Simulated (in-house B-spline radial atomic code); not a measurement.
Ionisation energies along the 55-electron series, configuration 1s2 2s2 2p6 3s2 3p6 3d10 4s2 4p6 4d10 4f5/2(6) 4f7/2(3), as differences of self-consistent energies. Dirac energy differences include first-order Breit, QED and recoil terms. NIST's values go from ground level to ground level; the uncertainty of those that are theory runs from under 0.1 % in few-electron ions to several per cent in heavy many-electron ones. Computed with an all-electron radial atomic-structure program (B-spline basis): Dirac-Hartree-Fock, jj configuration that fills j = l - 1/2 first, finite nuclei.

For ions that NIST doesn't list, the configuration is carried over from the isoelectronic series.

A number in brackets counts the electrons of a j subshell.

```tsv
ion	configuration after	ionisation energy (eV)	IE/(q+1)² (eV)	-ε less Coulomb ΔSCF (eV)	Breit and QED recoil part (eV)	tabulated value (eV)	tabulated kind	computed minus tabulated (eV)
Bi28+	[Kr] 4d10 4f5/2(6) 4f7/2(2)	987.8	1.1746	3.2809	0.15406	990	tabulated theory	-2.2
Po29+	[Kr] 4d10 4f5/2(6) 4f7/2(2)	1050.7	1.1675	3.2895	0.14657	1060	tabulated theory	-9.3
At30+	[Kr] 4d10 4f5/2(6) 4f7/2(2)	1115.4	1.1607	3.2976	0.13778	1120	tabulated theory	-4.6
Rn31+	[Kr] 4d10 4f5/2(6) 4f7/2(2)	1181.8	1.1541	3.3053	0.12764	1180	tabulated theory	1.8
Fr32+	[Kr] 4d10 4f5/2(6) 4f7/2(2)	1249.9	1.1477	3.3126	0.11613	1250	tabulated theory	-0.1
Ra33+	[Kr] 4d10 4f5/2(6) 4f7/2(2)	1319.7	1.1416	3.3194	0.10321	1320	tabulated theory	-0.3
Ac34+	[Kr] 4d10 4f5/2(6) 4f7/2(2)	1391.2	1.1357	3.3258	0.08886	1380	tabulated theory	11.2
Th35+	[Kr] 4d10 4f5/2(6) 4f7/2(2)	1464.4	1.13	3.3319	0.072999	1460	tabulated theory	4.4
Pa36+	[Kr] 4d10 4f5/2(6) 4f7/2(2)	1539.4	1.1245	3.3375	0.05567	1520	tabulated theory	19.4
U37+	[Kr] 4d10 4f5/2(6) 4f7/2(2)	1616.0	1.1191	3.3428	0.036732	1590	tabulated theory	26.0
Np38+	[Kr] 4d10 4f5/2(6) 4f7/2(2)	1694.4	1.114	3.3477	0.016285	1670	tabulated theory	24.4
Pu39+	[Kr] 4d10 4f5/2(6) 4f7/2(2)	1774.4	1.109	3.3523	-0.0058652	1740	tabulated theory	34.4
Am40+	[Kr] 4d10 4f5/2(6) 4f7/2(2)	1856.2	1.1042	3.3566	-0.029632	1820	tabulated theory	36.2
Cm41+	[Kr] 4d10 4f5/2(6) 4f7/2(2)	1939.6	1.0996	3.3606	-0.055038	1890	tabulated theory	49.6
Bk42+	[Kr] 4d10 4f5/2(6) 4f7/2(2)	2024.8	1.0951	3.3642	-0.082216	1970	tabulated theory	54.8
Cf43+	[Kr] 4d10 4f5/2(6) 4f7/2(2)	2111.6	1.0907	3.3676	-0.11117	2050	tabulated theory	61.6
Es44+	[Kr] 4d10 4f5/2(6) 4f7/2(2)	2200.1	1.0865	3.3707	-0.14191	2130	tabulated theory	70.1
Fm45+	[Kr] 4d10 4f5/2(6) 4f7/2(2)	2290.3	1.0824	3.3735	-0.17451	2210	tabulated theory	80.3
Md46+	[Kr] 4d10 4f5/2(6) 4f7/2(2)	2382.2	1.0784	3.376	-0.20899	2290	tabulated theory	92.2
No47+	[Kr] 4d10 4f5/2(6) 4f7/2(2)	2475.8	1.0746	3.3783	-0.24538	2380	tabulated theory	95.8
Lr48+	[Kr] 4d10 4f5/2(6) 4f7/2(2)	2571.1	1.0708	3.3803	-0.28376	2470	tabulated theory	101.1
Rf49+	[Kr] 4d10 4f5/2(6) 4f7/2(2)	2668.0	1.0672	3.3821	-0.32412	-	-	-
```

Timing: 44 timed runs behind this needed 0.56 to 2 s of wall time each (median 0.88 s), on one thread (processor not recorded).
